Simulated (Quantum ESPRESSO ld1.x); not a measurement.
Th, configuration [Rn] 6d2 7s2. Calculated with ld1.x of Quantum ESPRESSO 7.5: scalar-relativistic Kohn-Sham, revPBE, spin-unpolarised, spherical densities, point nucleus.

Normalised radial functions P(r) = r R(r), r in bohr:

r,5p,7s,7p
0.001281,0.0071,0.0248,0.0008
0.002121,0.0159,0.0328,0.0017
0.003483,0.0346,0.0403,0.0038
0.005766,0.0744,0.0432,0.0081
0.009468,0.1489,0.0334,0.0162
0.01567,0.2682,0.0017,0.0291
0.02574,0.3807,-0.0456,0.0413
0.0426,0.3056,-0.0621,0.0330
0.06996,-0.1511,0.0154,-0.0168
0.1158,-0.5400,0.0912,-0.0581
0.1902,0.1761,-0.0517,0.0218
0.3148,0.7178,-0.0860,0.0714
0.5169,-0.7414,0.1768,-0.0932
0.8557,-1.2504,-0.0736,-0.0303
1.417,-0.3239,-0.2447,0.1984
2.326,-0.0153,0.3166,-0.0189
3.85,-0.0001,0.5670,-0.3971
6.323,0.0000,0.2533,-0.4013
10.47,0.0000,0.0336,-0.1682
17.19,0.0000,0.0008,-0.0232

5p: eigenvalue -190.55 eV, 3 radial nodes at r = 0.0614, 0.176, 0.419 bohr, <r> = 0.785 bohr, 90 % of the charge inside 1.12 bohr. 7s: eigenvalue -4.366 eV, 6 radial nodes at r = 0.0160, 0.0654, 0.168, 0.369, 0.791, 1.82 bohr, <r> = 4.07 bohr, 90 % of the charge inside 5.92 bohr. 7p (empty): eigenvalue -1.222 eV, 5 radial nodes at r = 0.0612, 0.174, 0.402, 0.904, 2.27 bohr, <r> = 6.08 bohr, 90 % of the charge inside 9.20 bohr.

The calculation behind this took 0.98 s (wall time) on one thread (processor not recorded).
